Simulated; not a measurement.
All-electron atom: U28+ in [Kr] 4d10 4f14 5s2 5p2. Method: scalar-relativistic Kohn-Sham, r2SCAN, spin-polarised, spherical densities, finite nucleus; open shells are filled with parallel spins first (spin-orbit coupling, left out, can overturn this in heavy ions); meta-GGA in the generalised Kohn-Sham scheme; Fermi nuclear charge, rms radius 5.8571 fm; computed with a radial shooting solver on a logarithmic mesh with Libxc functionals.

Radial electron density D(r) = 4 pi r^2 rho(r):

```
   r/bohr * D(r) (the largest magnitude, 180, reaches the edge; | marks zero)
 0.002346 |                  *
 0.002666 |                    *
 0.003055 |                       *
 0.003472 |                          *
 0.003977 |                             *
 0.004521 |                                *
 0.005179 |                                  *
 0.005886 |                                     *
 0.006744 |                                      *
 0.007665 |                                       *
 0.008781 |                                        *
 0.009981 |                                       *
  0.01143 |                                      *
    0.013 |                                     *
  0.01489 |                                   *
  0.01692 |                                   *
  0.01939 |                                   *
  0.02204 |                                     *
  0.02525 |                                        *
  0.02869 |                                             *
  0.03287 |                                                  *
  0.03736 |                                                     *
   0.0428 |                                                      *
  0.04865 |                                                    *
  0.05574 |                                                 *
  0.06335 |                                             *
  0.07258 |                                          *
  0.08249 |                                           *
   0.0945 |                                               *
   0.1074 |                                                  *
   0.1231 |                                                    *
   0.1399 |                                                *
   0.1602 |                                         *
   0.1821 |                                  *
   0.2086 |                               *
   0.2371 |                                *
   0.2717 |                                   *
   0.3088 |                                    *
   0.3538 |                               *
   0.4021 |                        *
   0.4606 |                *
   0.5236 |          *
   0.5998 |      *
   0.6817 |   *
    0.781 | *
   0.8877 |*
    1.017 *
    1.156 *
    1.324 *
    1.505 *
    1.724 *
```

D(r) has 4 maxima, at r = 0.00857, 0.0421, 0.119, 0.294 bohr, and minima at 0.0173, 0.0749, 0.212 bohr, inside which lie 1.85, 10.81, 30.31 electrons.

Timing: the run behind this took 0.24 s (wall time) on one thread (processor not recorded).
